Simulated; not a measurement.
Reactions of C₂H₆BCl₂N (`CN(C)B(Cl)Cl`).

Calculated with an electronic-structure code (gas phase, PBE0-D4/def2-TZVP geometries, no zero-point term in ΔE). CCSD(T)/CBS is the MP2 limit (def2-TZVPP, def2-QZVPP) plus CCSD(T) − MP2 in def2-TZVPP, frozen cores. This one scheme is used for every species. Open shells (•) are unrestricted, without spin–orbit coupling. For As outer-core shells are correlated without core-valence functions, which leaves a few kJ/mol of doubt a bond. Scalar relativity is left out up to krypton. One conformer a species, not always the lowest.

Order these by ΔE at CCSD(T)/CBS, lowest first. (Best estimate.)
A. `CN(C)B(Cl)Cl` → `Cl[B]Cl`• + `C[N]C`•
B. `CN(C)B(Cl)Cl` + `C=[C]([AlH2])S` → `C=[C]([AlH2])SC` + `CNB(Cl)Cl`
C. `CN(C)B(Cl)Cl` + `O[AsH][SiH3]` → `CO[AsH][SiH3]` + `CNB(Cl)Cl`

B (-17.1 kJ/mol), C (+27.4 kJ/mol), A (+549.7 kJ/mol).

Largest T1 diagnostic: 0.015, for `Cl[B]Cl`•.

Wall-clock times of runs on species here: PBE0-D4/def2-TZVP vibrational analysis (8 runs), 9 s to 13 min each. They ran on 2 to 4 threads of Arm Neoverse V1 or Arm Neoverse V2 (where recorded). Some shared hosts; development build.
